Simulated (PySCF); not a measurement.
B(H)2(Me)(PH3) (CH8BP), SMILES CB.P (of its parts, which are bonded in the computed structure), neutral, multiplicity 1.

The structure is a stationary point at B3LYP-D3(BJ)/def2-SVP.

Level of theory: PBE/def2-TZVPD run with PySCF.

Symmetry labels are those of the subgroup Cs that the program uses (full group Cs).

Computed valence orbital energies around the gap with their symmetry:
```csv
orbital,symmetry,energy (eV)
HOMO−7,A',-11.79
HOMO−6,A",-10.72
HOMO−5,A',-10.71
HOMO−4,A',-9.15
HOMO−3,A",-9.10
HOMO−2,A',-7.26
HOMO−1,A',-7.00
HOMO,A",-6.79
LUMO,A',-0.85
LUMO+1,A',-0.74
LUMO+2,A",-0.57
LUMO+3,A',-0.14
```
